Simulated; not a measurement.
Results of a calculation; reference values are marked as such.
Task: These are the eigenvalues of the occupied orbitals of an atom or ion with whole-number occupations (hartree). Level of theory: scalar-relativistic Kohn-Sham, PBE, spin-polarised, spherical densities, point nucleus (a radial shooting solver on a logarithmic mesh with Libxc functionals).

| orbital | eigenvalue |
|---|---|
| 1s down | -5531.714 |
| 1s up | -5531.714 |
| 2s up | -1079.168 |
| 2s down | -1079.167 |
| 2p up | -856.4063 |
| 2p down | -856.4058 |
| 3s up | -282.3564 |
| 3s down | -282.3442 |
| 3p up | -222.0309 |
| 3p down | -222.0176 |
| 3d up | -178.5366 |
| 3d down | -178.5261 |
| 4s up | -77.33392 |
| 4s down | -77.32614 |
| 4p up | -57.75512 |
| 4p down | -57.74881 |
| 4d up | -41.17778 |
| 4d down | -41.17063 |
| 4f up | -24.63400 |
| 4f down | -24.62238 |
| 5s up | -19.30405 |
| 5s down | -19.26890 |
| 5p up | -12.99689 |
| 5p down | -12.95253 |
| 5d up | -7.25597 |
| 5d down | -7.20612 |
| 6s up | -4.09336 |
| 6s down | -4.05361 |
| 6p up | -2.56917 |
| 6p down | -2.54204 |
| 5f up | -2.00582 |
| 5f down | -1.95847 |

Which element is it, and in what charge state? The configuration may be excited. Open shells, if any, are filled with parallel spins first.

Result: Z = 102, nobelium, charge +4: No4+ in [Rn] 5f12. The list shows which subshells hold electrons but not how many an open one holds; the 1s level, -5531.7 hartree, gives Z - s = 105.2 by -(Z - s)^2/2, which with screening and relativity narrows Z to a few neighbours, and the depths of the outer levels then fix element, charge and occupations together.

Timing: the run behind this needed 0.54 s of wall time on one thread of Arm Neoverse N1. The host was shared with other jobs, which can slow a run.
